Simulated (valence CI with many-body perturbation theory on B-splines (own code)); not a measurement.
**Sensitivity of CI+MBPT for Cf76+**

Calculated by relativistic CI+MBPT: four valence electrons over a frozen Dirac-Fock core [Ar], a basis of 6 s, 6 p, 5 d, 5 f, 1 g functions for each j, with the one-electron correlation potential Σ1 (screened to all orders), the two-electron term Σ2, the three-electron term Σ3, Breit, model QED; selected single and double excitations, second order for the rest, scaled by the run's own slope (own B-spline code, finite nucleus).

The last digits are not significant, and no measured levels were compared; by estimate large intervals hold to a few tenths of a per cent, small ones and those within an open d or f shell to about a per cent. Only levels of the ground parity were solved; by the run's estimate the other parity begins above the list, which can be wrong where configurations are misplaced.

The reference run has the lowest level (3d3/2^4) J=0 and an ionisation energy of 10137.8 eV. Its largest variational space holds 5125 state functions.

Levels are named by their leading jj configuration (3d3/2^4 stands for four electrons in 3d with j = 3/2), which in mixed levels can hold well under half, so a name can repeat and another be missing.

Changed runs:
A. scale of Σ1 1 → 0; scale of Σ2 1 → 0; three-electron term on → off
B. size limit of the variational space 10000 → 6000
C. factor on the speed of light 1 → 100; QED terms on → off
D. scale of Σ2 1 → 3 (bad on purpose)

Excitation energies of the reference run in cm⁻¹, and shifts in cm⁻¹:

| Level | Reference | A | B | D |
| --- | --- | --- | --- | --- |
| (3d3/2^3 3d5/2) J=1 | 2095520 | -13716 | +0.1 | +14691 |
| (3d3/2^3 3d5/2) J=4 | 2213960 | -12353 | -0.2 | +14724 |
| (3d3/2^3 3d5/2) J=2 | 2279510 | -10759 | -0.1 | +8106 |
| (3d3/2^3 3d5/2) J=3 | 2311960 | -10301 | -0.2 | +9069 |
| Ionisation energy (eV) | 10137.8 | -12.5 | 0 | +19.1 |

Run C ends with another lowest level, (3d3/2^2 3d5/2^2) J=0, and an ionisation energy of 9891.1 eV.

Cost: 5 timed runs behind this took 22 to 26 s of wall time each (median 23 s), on one thread of Arm Neoverse N1. The hosts were shared with other jobs.
